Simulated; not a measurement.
`CCO[SiH2]N` + `NCN` → `NCN[SiH2]N` + `CCO`  (ligand exchange at the Si–O bond)

Program: an electronic-structure code. Geometries: PBE0-D4/def2-TZVP. ΔE: electronic, gas phase. CBS: MP2 limit from def2 TZ/QZ plus the TZ coupled-cluster correction, frozen cores. One conformer a species, not always the lowest.

```json
{"species": "`CCO[SiH2]N`", "CCSD/CBS(def2) energy (Eh)": "-500.51203"}
{"species": "`NCN`", "CCSD/CBS(def2) energy (Eh)": "-151.03331"}
{"species": "`NCN[SiH2]N`", "CCSD/CBS(def2) energy (Eh)": "-496.66615"}
{"species": "`CCO`", "CCSD/CBS(def2) energy (Eh)": "-154.86045"}
```

(1) Work out ΔE.

Largest T1 diagnostic among the species: 0.011.

Answers

(1) ΔE = (-496.66615) + (-154.86045) − (-500.51203) − (-151.03331) = 0.01874 Eh = +0.51 eV. CCSD(T)/CBS gives +0.50 eV.

In def2-TZVPP, CCSD(T) changes the Hartree–Fock value by −0.08 eV (the triples alone add −0.01 eV) and MP2 changes it by −0.09 eV.

Wall-clock times of runs on species here: CCSD(T)/def2-TZVPP single point (4 runs), 30 s to 6.5 min each. They ran on 2 to 4 threads of Arm Neoverse V1 or Arm Neoverse V2 (where recorded). Some shared hosts; development build.
